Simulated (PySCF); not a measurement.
C4H12GeSi.
Numbering: `[CH2:1]=[C:2]([CH3:3])[Ge@H:4]([CH3:5])[SiH3:6]` (hydrogens: H7, H8 on C1; H9, H10, H11 on C3; H12 on Ge4; H13, H14, H15 on C5; H16, H17, H18 on Si6)

Structure used (GFN2-xTB), in Å, numbered top down from 1:
```
atom  x, y, z in Å
C1    -1.5587   -1.3653    1.4144
C2    -0.9656   -0.7839    0.3843
C3    -1.4006   -1.0313   -1.0258
Ge4    0.5623    0.4492    0.6123
C5    -0.0430    2.2593    0.0636
Si6    2.4905   -0.2357   -0.5483
H7    -2.3933   -2.0431    1.2989
H8    -1.2299   -1.1822    2.4253
H9    -0.5697   -1.4371   -1.6052
H10   -2.2357   -1.7283   -1.0746
H11   -1.6997   -0.0930   -1.4942
H12    0.7646    0.5296    2.1211
H13   -0.2460    2.2928   -1.0043
H14    0.7187    3.0035    0.2809
H15   -0.9509    2.5418    0.5898
H16    2.6994    0.5905   -1.7398
H17    2.3611   -1.6242   -0.9956
H18    3.6877   -0.1363    0.2855
```

PySCF closed-shell single points with density fitting, gas phase. The input was altered on purpose; the results of an altered input aren't properties of the species above.

Problem. What comes out at B3LYP/pcSseg-1 with: at most 56 cycles, all coordinates scaled by 0.8?

Solution. E = -2524.7976 Eh; HOMO -7.17 eV, LUMO 1.09 eV (gap 8.26 eV), in 10 cycles. The distance C1···C2 goes from 1.323 to 1.059 Å, the nuclear repulsion from 540.79 to 675.98 Eh (it goes as one over the scale factor).

Coordinates of the altered input:
```
atom  x, y, z in Å
C1    -1.2470   -1.0923    1.1315
C2    -0.7725   -0.6271    0.3075
C3    -1.1205   -0.8250   -0.8207
Ge4    0.4499    0.3594    0.4899
C5    -0.0344    1.8074    0.0509
Si6    1.9924   -0.1885   -0.4387
H7    -1.9146   -1.6345    1.0391
H8    -0.9839   -0.9457    1.9402
H9    -0.4558   -1.1497   -1.2842
H10   -1.7886   -1.3827   -0.8596
H11   -1.3598   -0.0744   -1.1953
H12    0.6117    0.4237    1.6969
H13   -0.1968    1.8343   -0.8035
H14    0.5750    2.4028    0.2247
H15   -0.7607    2.0334    0.4719
H16    2.1595    0.4724   -1.3918
H17    1.8889   -1.2994   -0.7965
H18    2.9502   -0.1091    0.2284
```

The SCF part of the output:
```
final grid: 134264 points
cycle   1  E = -2524.4699404682  dE =  4.327e+00  |g| = 1.466e+00  |ddm| = 5.098e+00
cycle   2  E = -2524.3455375951  dE =  1.244e-01  |g| = 1.622e+00  |ddm| = 2.705e+00
cycle   3  E = -2524.7904842209  dE = -4.449e-01  |g| = 1.750e-01  |ddm| = 1.915e+00
cycle   4  E = -2524.7965833168  dE = -6.099e-03  |g| = 7.268e-02  |ddm| = 2.916e-01
cycle   5  E = -2524.7975497565  dE = -9.664e-04  |g| = 1.795e-02  |ddm| = 8.056e-02
cycle   6  E = -2524.7976076941  dE = -5.794e-05  |g| = 3.494e-03  |ddm| = 2.487e-02
cycle   7  E = -2524.7976099099  dE = -2.216e-06  |g| = 1.035e-03  |ddm| = 5.529e-03
cycle   8  E = -2524.7976101259  dE = -2.159e-07  |g| = 2.234e-04  |ddm| = 1.549e-03
cycle   9  E = -2524.7976101367  dE = -1.081e-08  |g| = 3.636e-05  |ddm| = 3.420e-04
cycle  10  E = -2524.7976101370  dE = -2.765e-10  |g| = 9.675e-06  |ddm| = 7.639e-05
converged SCF energy = -2524.7976101370
```

The B3LYP/pcSseg-1 NMR shielding run behind this (18 atoms in its input) took 44 s of wall time on one thread of Intel Xeon Platinum 8488C, with a peak memory of 0.8 GiB. The host was shared with other jobs.
